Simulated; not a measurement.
Consider the redistribution: `[O]=[W]([F])(=[S])[Cl]` + `C[O][Sn][S]C` → `C[O][W](=[O])([F])=[S]` + `C[S][Sn][Cl]`.

Gas-phase electronic energies from the program, PBE0-D4/def2-TZVP geometries. CCSD(T)/CBS is the MP2 limit (def2-TZVPP, def2-QZVPP) plus CCSD(T) − MP2 in def2-TZVPP, frozen cores. Functionals use def2-TZVPP. HSE06 is defined as in plane-wave codes. def2 core potentials past Kr. For Sn, W outer-core shells are correlated without core-valence functions, which leaves a few kJ/mol of doubt a bond. One conformer a species, not always the lowest.

```tsv
level	ΔE (kcal/mol)	difference from CCSD(T)/CBS
revPBE-D4	-18.8	0.0
r2SCAN-D4	-20.2	-1.4
PBE0-D4	-20.8	-2.0
PBE-QIDH	-19.7	-0.9
BLYP	-20.8	-2.0
HSE06	-21.3	-2.5
HF/def2-SVP	-27.4	-8.6
CCSD(T)/def2-SVP	-21.4	-2.6
HF/CBS(def2)	-24.6	-5.8
CCSD/CBS(def2)	-19.9	-1.1
CCSD(T)/CBS	-18.8	0
```

Largest T1 diagnostic among the species: 0.022, so the coupled-cluster value is less sure than usual.

At CCSD(T), def2-SVP lies −2.6 kcal/mol from the extrapolated value and def2-TZVPP −0.2 kcal/mol. The D4 term adds +0.8 kcal/mol with B3LYP and +0.5 kcal/mol with PBE0; it sums over pairs of atoms, weighted by their polarisabilities, and B3LYP, whose exchange is more repulsive, gets the larger term.

B3LYP here is the variant with VWN-RPA as its local correlation; programs differ in this.

CCSD(T)/CBS has its own doubt, a few kJ/mol and more with outer-core shells, so smaller differences from it don't rank the levels.

Wall-clock times of runs on species here (5 to 11 atoms): revPBE-D4/def2-TZVPP single point (4 runs), 1.5 to 4.7 s each on 2 to 4 threads; PBE0-D4/def2-TZVP vibrational analysis (2 runs), 60 s to 3.5 min each on 4 threads. They ran on Arm Neoverse V1 or Arm Neoverse V2 (where recorded). Some hosts were shared, and the program was a development build.
